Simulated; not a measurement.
Input:

Input:
```yaml
crystal:
  periodic: [false, false, false]
  atoms:
    - {symbol: B, position_ang: [0.14414957, -0.00616732, -0.00768719]}
    - {symbol: H, position_ang: [-0.40731316, -1.05719127, -0.00044344]}
    - {symbol: H, position_ang: [-0.31343467, 1.08802789, 0.03887940]}
basis:
  gaussian:
    orbitals: 6-31G*
magnetization: {spin_polarized: true, initial_magnetization: 1}
correlation: {method: ccsd_t, electrons: outside_noble_gas}
```

Question: Predict the final energy.

Answer: -25.82145 Eh (CCSD(T)/6-31G*).
